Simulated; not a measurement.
Starting geometry of a relaxation: C2H7OSi (intended: SMILES C[SiH](C)[O]), flat 2D drawing taken as the geometry.

```xyz
11

C     -1.8213     0.0325     0.0000
Si    -0.0001     0.0325     0.0000
C      1.8212     0.0325     0.0000
O     -0.0001    -1.7888     0.0000
H     -2.9005     0.0325     0.0000
H     -1.8213     1.1122     0.0000
H     -1.8213    -1.0478     0.0000
H     -0.0001     1.4973     0.0000
H      2.9010     0.0325     0.0000
H      1.8212     1.1127     0.0000
H      1.8212    -1.0481     0.0000
```
Charge 0, spin multiplicity 2.

Problem. Does this structure survive relaxation with B3LYP (VWN5)/def2-TZVP, unrestricted as run, and what comes out?

Solution. After 140 energy evaluations the energy has fallen by 198.8 kcal/mol and it ends as a complex of CH4OSi + CH3 (closest contact O4···H11 2.4 Å). Against the intended bonding: No longer counted as bonds: Si2–C3 (1.82 → 5.03 Å). The end point (Cs): very flat minimum (lowest mode 9 cm⁻¹; its symmetry is not resolved).

Final geometry:
```xyz
11

C     -2.6406    -0.3652    -0.2553
Si    -1.3048     0.7492     0.3880
C      3.5967    -0.2756    -0.0790
O      0.1948     0.5067     0.2966
H     -3.3013    -0.6663     0.5635
H     -3.2575     0.1733    -0.9811
H     -2.2232    -1.2542    -0.7267
H     -1.8683     1.9618     1.0328
H      3.8916    -1.1870    -0.5787
H      4.3617     0.3868     0.2992
H      2.5508    -0.0295     0.0406
```

Another start of this set ends 26.3 kcal/mol lower at this level (the intended structure, SMILES C[SiH](C)[O]; C1). At the end point <S²> = 0.75. The run left the plane of its flat start without a push: numerical noise or an electronic solution of lower symmetry broke it. Which piece holds the spin is not read from the run. Distances between the pieces and their soft modes are only loosely converged. Bonds are judged by distance (1.2 times the sum of covalent radii, 1.32 for bridging hydrogen, 1.5 where pieces are held stiffly; atoms across a flat four-ring of two O, N, S or halogen bridges, and doubly bridged s-block atoms, are not joined).
